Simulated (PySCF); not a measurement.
Order these species by their calculated properties.

Species are written as SMILES; each is one conformer at its optimised geometry, gas phase, non-relativistic unless stated. Electronic properties by PySCF.

Dipoles, sizes and rotational constants follow the conformer. The torsions of the flexible species, by atom-mapped SMILES:
- `[CH2:1]=[CH:2][SiH2:3][CH2:4][SiH2:5][C:6]([F:7])([F:8])[F:9]`: C1–C2–Si3–C4 -125°, C2–Si3–C4–Si5 -170°, Si3–C4–Si5–C6 -55°, C4–Si5–C6–F7 75°
- `[CH:1]#[C:2]/[CH:3]=[C:4](\[CH2:5][CH2:6][F:7])[SiH2:8][OH:9]`: C3–C4–C5–C6 86°, C4–C5–C6–F7 66°, C3–C4–Si8–O9 -162°, H–O9–Si8–C4 49°
- `[CH3:1][CH:2]([CH3:3])[O:4][Si@@H:5]([O:6][SiH3:7])[SiH2:8][F:9]`: C1–C2–O4–Si5 130°, C2–O4–Si5–O6 51°, O4–Si5–O6–Si7 78°, O4–Si5–Si8–F9 165°
- `[CH3:1][Si@H:2]1[CH2:3][Si@@H:4]([C:5]([F:6])([F:7])[F:8])[CH2:9]1`: C3–Si4–C5–F6 168°
- `[NH2:1][c:2]1[cH:3][cH:4][cH:5][cH:6][c:7]1[NH2:8]`: H–N1–C2–C3 -144°, H–N1–C2–C3 -15°, H–N8–C7–C6 -143°, H–N8–C7–C6 -15°
- `[CH3:1][CH2:2][Si:3]([CH2:4][CH3:5])([CH2:6][Cl:7])[CH2:8][Cl:9]`: C1–C2–Si3–C4 -60°, C2–Si3–C4–C5 -60°, C2–Si3–C6–Cl7 176°, C2–Si3–C8–Cl9 51°
- `[CH3:1][CH2:2][C:3]1=[CH:4][C:5]([SiH3:6])=[CH:7][P@H+:8]1[CH3:9]`: C1–C2–C3–C4 140°

The conformers of `COC[SiH2][SiH2]OC(C)=O` aren't listed.

**Question.** Rank by HOMO energy, highest first (PBE0/pcSseg-1 at GFN2-xTB geometries).
A. `CC(C)O[Si@@H](O[SiH3])[SiH2]F`
B. `C#C/C=C(\CCF)[SiH2]O`
C. `COC[SiH2][SiH2]OC(C)=O`
D. `[PH4+]`
E. `C=C[SiH2]C[SiH2]C(F)(F)F`

**Answer.** B (-7.19 eV), C (-7.55 eV), A (-7.93 eV), E (-8.07 eV), D (-19.39 eV).

**Question.** Give the two extremes of that set in hartree.

**Answer.** `[PH4+]`: -0.712 Eh; `C#C/C=C(\CCF)[SiH2]O`: -0.264 Eh.

**Question.** Rank by smallest rotational constant, highest first (GFN2-xTB).
A. `ClC[Si](CCl)(CC)CC`
B. `FC([Si@H]1C[Si@@H](C)C1)(F)F`
C. `Nc1ccccc1N`
D. `CCC1=CC([SiH3])=C[P@H+]1C`
E. `CC(C)O[Si@@H](O[SiH3])[SiH2]F`

**Answer.** C (1.348 GHz), B (0.703 GHz), D (0.558 GHz), A (0.505 GHz), E (0.443 GHz).

**Question.** Rank by HOMO–LUMO gap, highest first (PBE0/pcSseg-1 at GFN2-xTB geometries).
A. `CC(C)O[Si@@H](O[SiH3])[SiH2]F`
B. `Nc1ccccc1N`
C. `C1[Si@H](C[Si@H]1C)C(F)(F)F`
D. `CC[Si](CC)(CCl)CCl`

**Answer.** D (8.35 eV), C (8.13 eV), A (7.27 eV), B (5.83 eV).

**Question.** By how much do the two ends of that ranking differ?

**Answer.** By 2.52 eV, between `CC[Si](CC)(CCl)CCl` and `Nc1ccccc1N`.

**Question.** Rank by dipole moment, highest first (PBE0/pcSseg-1 at GFN2-xTB geometries).
A. `Nc1ccccc1N`
B. `CC[Si](CC)(CCl)CCl`
C. `CC(C)O[Si@@H](O[SiH3])[SiH2]F`
D. `C=C[SiH2]C[SiH2]C(F)(F)F`

**Answer.** D (3.20 D), C (3.00 D), B (2.67 D), A (1.60 D).

Cost: 9 timed runs behind this (PBE0/pcSseg-1 NMR shielding; inputs of 5 to 23 atoms) took 1.7 s to 2.9 min of wall time each (median 70 s), on one thread of various Arm Neoverse and Intel Xeon processors (where recorded). Some hosts were shared with other jobs, which can slow a run.
